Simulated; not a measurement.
Results of a calculation; reference values are marked as such.
All-electron atom: Er XXIV in [Kr] 4d9.

Level of theory: Dirac Kohn-Sham, LDA (Slater exchange, Perdew-Wang correlation), spin-unpolarised, spherical densities, point nucleus; open shells fill j = l - 1/2 first (a radial shooting solver on a logarithmic mesh with Libxc functionals).

Energy parts (hartree):
| part | energy |
|---|---|
| total | -12874.0541 |
| kinetic | 14233.8942 |
| electron-nucleus | -30673.0802 |
| Hartree | 3808.7771 |
| exchange-correlation | -243.6452 |

Orbitals (lengths in bohr, moments of r in powers of bohr; r(max) is where P^2 peaks):
orbital	occ.	eigenvalue (hartree)	r(max)
1s1/2	2	-2129.621	0.01287
2s1/2	2	-378.9633	0.07347
2p1/2	2	-362.2255	0.05514
2p3/2	4	-328.5908	0.06137
3s1/2	2	-104.9021	0.2075
3p1/2	2	-97.57647	0.1950
3p3/2	4	-90.47420	0.2080
3d3/2	4	-77.92997	0.1641
3d5/2	6	-76.37945	0.1678
4s1/2	2	-39.33090	0.4624
4p1/2	2	-36.32952	0.4618
4p3/2	4	-34.44579	0.4858
4d3/2	4	-29.46267	0.4780
4d5/2	5	-29.08103	0.4850

The highest occupied level is 4d5/2 at -791.34 eV. For comparison, the ionisation energy in NIST's Atomic Spectra Database is 810 eV (theoretical). In exact Kohn-Sham theory the highest level is minus the ionisation energy, but local and semilocal functionals leave it too shallow, through self-interaction and a potential that decays too fast; potentials with the right tail come closer.

Beside tabulated values, note that spin-unpolarised runs miss the spin-polarisation part of the exchange energy of open shells.

Time and hardware: the run behind this took 0.15 s of wall time on one thread (processor not recorded).
